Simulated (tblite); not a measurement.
Compound: C5H13NOSi2.
Atom-mapped SMILES: `[CH3:1][Si@@H:2]([SiH3:3])[CH2:4][O:5][CH2:6][CH2:7][C:8]#[N:9]` (hydrogens: H10, H11, H12 on C1; H13 on Si2; H14, H15, H16 on Si3; H17, H18 on C4; H19, H20 on C6; H21, H22 on C7)

Computed with GFN2-xTB (tblite), gas phase: L-BFGS steps from a force-field or distance-geometry start until the largest atomic force falls under 0.01 eV/Å.

Step 55: E = -754.0421 eV
```
atom  x, y, z in Å  |  force x, y, z in eV/Å
C1      2.6724   -1.9025    0.1393   -0.021  -0.005  -0.001
Si2     1.6599   -0.3751    0.6769   -0.027  -0.021  -0.003
Si3     2.7205    1.6301    0.2040   -0.007  -0.043   0.003
C4      0.0009   -0.4475   -0.2824   -0.013  -0.020  -0.008
O5     -0.7470    0.6312    0.2539    0.005   0.006   0.003
C6     -1.9751    0.8889   -0.3682   -0.004   0.013   0.009
C7     -3.0697   -0.1414   -0.0153    0.000  -0.005  -0.010
C8     -4.3381    0.2956   -0.5324    0.038  -0.026   0.010
N9     -5.3345    0.6605   -0.9569   -0.033   0.000  -0.005
H10     3.1696   -1.7312   -0.8119    0.015  -0.019   0.014
H11     3.4375   -2.1389    0.8722    0.014   0.025  -0.036
H12     2.0465   -2.7836    0.0251    0.014  -0.027   0.008
H13     1.2623   -0.5835    2.0826    0.024   0.006  -0.003
H14     4.1720    1.4888    0.3623    0.023   0.015   0.020
H15     2.2985    2.7281    1.0713    0.000   0.035   0.011
H16     2.5195    2.0732   -1.1810   -0.022   0.010  -0.004
H17    -0.5236   -1.3993   -0.1347   -0.024  -0.007   0.010
H18     0.1252   -0.3167   -1.3662    0.006   0.015   0.003
H19    -2.2840    1.8739   -0.0056    0.010   0.019  -0.026
H20    -1.8535    0.9317   -1.4623   -0.009   0.006   0.024
H21    -3.1388   -0.2446    1.0717    0.011   0.026  -0.011
H22    -2.8307   -1.1183   -0.4448   -0.001  -0.002  -0.008
```

Step 56: E = -754.0425 eV
```
atom  x, y, z in Å  |  force x, y, z in eV/Å
C1      2.6745   -1.9000    0.1388   -0.002  -0.029  -0.007
Si2     1.6582   -0.3772    0.6771   -0.046  -0.004  -0.004
Si3     2.7185    1.6281    0.2061    0.002  -0.013   0.004
C4     -0.0005   -0.4506   -0.2830   -0.013  -0.022  -0.010
O5     -0.7466    0.6304    0.2525    0.010  -0.011  -0.023
C6     -1.9746    0.8885   -0.3695   -0.008   0.006   0.017
C7     -3.0700   -0.1403   -0.0140   -0.003  -0.006  -0.015
C8     -4.3376    0.2975   -0.5327   -0.020   0.002  -0.013
N9     -5.3327    0.6657   -0.9590    0.027  -0.027   0.021
H10     3.1627   -1.7280   -0.8173    0.012  -0.028   0.021
H11     3.4478   -2.1287    0.8662    0.002   0.027  -0.044
H12     2.0534   -2.7860    0.0331    0.023  -0.018   0.007
H13     1.2581   -0.5862    2.0812    0.024   0.003   0.010
H14     4.1706    1.4853    0.3650    0.011   0.016   0.019
H15     2.2985    2.7285    1.0737    0.005   0.013  -0.004
H16     2.5198    2.0726   -1.1796   -0.022   0.005   0.009
H17    -0.5270   -1.4014   -0.1344   -0.016   0.003   0.012
H18     0.1247   -0.3223   -1.3675    0.000   0.022   0.017
H19    -2.2823    1.8733   -0.0059    0.008   0.028  -0.037
H20    -1.8550    0.9291   -1.4643   -0.003   0.013   0.040
H21    -3.1390   -0.2411    1.0733    0.009   0.025  -0.015
H22    -2.8319   -1.1179   -0.4421   -0.001  -0.006  -0.005
```

Step 57: E = -754.0430 eV
```
atom  x, y, z in Å  |  force x, y, z in eV/Å
C1      2.6741   -1.8994    0.1386   -0.004  -0.019  -0.016
Si2     1.6556   -0.3798    0.6772   -0.055   0.013  -0.011
Si3     2.7153    1.6256    0.2081    0.013   0.026   0.006
C4     -0.0025   -0.4526   -0.2840   -0.014  -0.014  -0.007
O5     -0.7440    0.6332    0.2494    0.011  -0.026  -0.042
C6     -1.9733    0.8916   -0.3702   -0.004  -0.006   0.022
C7     -3.0667   -0.1386   -0.0137    0.005  -0.003  -0.006
C8     -4.3349    0.2952   -0.5329   -0.021   0.012  -0.011
N9     -5.3301    0.6618   -0.9598    0.012  -0.025   0.015
H10     3.1575   -1.7269   -0.8189    0.021  -0.025  -0.010
H11     3.4517   -2.1226    0.8614    0.028   0.018  -0.010
H12     2.0575   -2.7879    0.0375    0.004  -0.041   0.005
H13     1.2533   -0.5897    2.0793    0.021   0.000   0.030
H14     4.1686    1.4835    0.3669   -0.007   0.015   0.017
H15     2.2981    2.7305    1.0747    0.011  -0.017  -0.023
H16     2.5170    2.0703   -1.1787   -0.019  -0.001   0.025
H17    -0.5329   -1.4010   -0.1316   -0.009   0.009   0.009
H18     0.1236   -0.3283   -1.3690   -0.007   0.024   0.027
H19    -2.2803    1.8750   -0.0035    0.003   0.042  -0.041
H20    -1.8573    0.9327   -1.4652    0.007   0.020   0.038
H21    -3.1341   -0.2378    1.0736    0.003   0.018  -0.009
H22    -2.8264   -1.1154   -0.4414    0.001  -0.021  -0.007
```

Step 58: E = -754.0436 eV
```
atom  x, y, z in Å  |  force x, y, z in eV/Å
C1      2.6780   -1.8959    0.1372    0.022  -0.039  -0.018
Si2     1.6524   -0.3823    0.6767   -0.043   0.019  -0.013
Si3     2.7140    1.6234    0.2119    0.019   0.057   0.007
C4     -0.0046   -0.4585   -0.2852   -0.016  -0.001  -0.001
O5     -0.7447    0.6287    0.2480    0.006  -0.028  -0.046
C6     -1.9736    0.8891   -0.3716   -0.003  -0.011   0.017
C7     -3.0699   -0.1372   -0.0126    0.006   0.002  -0.003
C8     -4.3361    0.2999   -0.5337   -0.072   0.040  -0.033
N9     -5.3289    0.6729   -0.9622    0.065  -0.051   0.038
H10     3.1486   -1.7246   -0.8275    0.006  -0.034  -0.002
H11     3.4690   -2.1046    0.8509    0.001   0.017  -0.019
H12     2.0694   -2.7922    0.0510    0.023  -0.021   0.004
H13     1.2504   -0.5948    2.0776    0.017  -0.001   0.044
H14     4.1681    1.4801    0.3724   -0.026   0.014   0.013
H15     2.3000    2.7320    1.0782    0.015  -0.043  -0.038
H16     2.5174    2.0698   -1.1756   -0.016  -0.007   0.040
H17    -0.5364   -1.4060   -0.1318   -0.003   0.012   0.003
H18     0.1225   -0.3338   -1.3700   -0.012   0.018   0.025
H19    -2.2774    1.8745   -0.0078    0.002   0.040  -0.041
H20    -1.8586    0.9259   -1.4665    0.013   0.027   0.028
H21    -3.1375   -0.2310    1.0749   -0.002   0.009  -0.003
H22    -2.8324   -1.1162   -0.4369    0.001  -0.017  -0.003
```

Problem. Estimate the geometry and energy of step 59. (The exact step hangs on the optimiser's Hessian estimate; all steps are aligned on step 58, rigid shifts and turns removed.)

Solution. E = -754.0446 eV, largest force 0.079 eV/Å
```
atom  x, y, z in Å  |  force x, y, z in eV/Å
C1      2.6814   -1.8936    0.1353    0.026  -0.028  -0.016
Si2     1.6481   -0.3848    0.6751   -0.005   0.013  -0.010
Si3     2.7130    1.6221    0.2167    0.016   0.063   0.007
C4     -0.0079   -0.4649   -0.2867   -0.015   0.018   0.008
O5     -0.7451    0.6243    0.2460   -0.006  -0.010  -0.025
C6     -1.9737    0.8877   -0.3727    0.000  -0.008   0.003
C7     -3.0724   -0.1351   -0.0125    0.008   0.007   0.006
C8     -4.3375    0.3034   -0.5348   -0.058   0.043  -0.028
N9     -5.3287    0.6801   -0.9634    0.051  -0.051   0.031
H10     3.1404   -1.7254   -0.8353   -0.004  -0.035  -0.019
H11     3.4844   -2.0856    0.8400   -0.004   0.007  -0.004
H12     2.0819   -2.7976    0.0646    0.029  -0.014   0.003
H13     1.2501   -0.6014    2.0759    0.008   0.000   0.053
H14     4.1678    1.4792    0.3793   -0.042   0.009   0.007
H15     2.3033    2.7348    1.0813    0.012  -0.059  -0.044
H16     2.5150    2.0673   -1.1714   -0.010  -0.006   0.046
H17    -0.5421   -1.4105   -0.1316    0.004   0.006  -0.006
H18     0.1201   -0.3387   -1.3707   -0.016   0.003   0.010
H19    -2.2740    1.8758   -0.0126    0.001   0.027  -0.034
H20    -1.8591    0.9209   -1.4669    0.018   0.033  -0.001
H21    -3.1393   -0.2226    1.0752   -0.011  -0.007   0.011
H22    -2.8360   -1.1161   -0.4331   -0.002  -0.011   0.001
```

The energy changes by -0.0009 eV. The first-order estimate −F·Δx gives -0.0013 eV and the mean of the old and new forces, exact on a quadratic surface, -0.0010 eV. The step makes an angle of 82° with the force vector and moves no atom by more than 0.027 Å.

The cost below is that of the whole relaxation. On one thread of an Arm Neoverse N1, on a shared host, this took 2.6 s of wall time.
